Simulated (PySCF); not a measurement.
Orbital gap (eV) of eight halogen compounds: PBE beside ωB97X, computed with PySCF for isolated molecules in the bases named; differences from unrounded values. The eight are the first of their class met in an unordered collection, after screening for sound electronic states; none was chosen by its value. Each molecule has one DFT geometry for both levels.

```tsv
molecule	basis	ωB97X	PBE	difference
C4H5Cl, SMILES C=CC(=C)Cl	def2-TZVP	10.07	3.82	-6.25
C4H3Cl2F, SMILES F[C@@H](Cl)C=C=CCl	def2-TZVP	10.89	4.17	-6.72
C4H6ClF, SMILES C=CC[C@H](F)Cl	def2-TZVP	12.10	5.33	-6.77
C₅H₇F, SMILES C=C/C=C(/C)F	def2-TZVP	10.01	3.80	-6.21
C4H6ClF, SMILES C1[C@](F)([C@@H]1Cl)C	def2-TZVP	13.01	5.80	-7.21
C5H5F, SMILES C=C=CC(=C)F	def2-TZVP	10.10	3.86	-6.24
selenium hexafluoride (F6Se), SMILES F[Se](F)(F)(F)(F)F	def2-TZVP	13.45	5.25	-8.20
1-chloro-1,3-difluorobuta-1,2-diene (C4H3ClF2), SMILES C(=C=C(F)Cl)(C)F	def2-TZVP	11.45	4.68	-6.78
```

PBE lies below ωB97X in 8 and above it in 0 of the eight; the mean signed difference is -6.80 and the largest -8.20 eV.
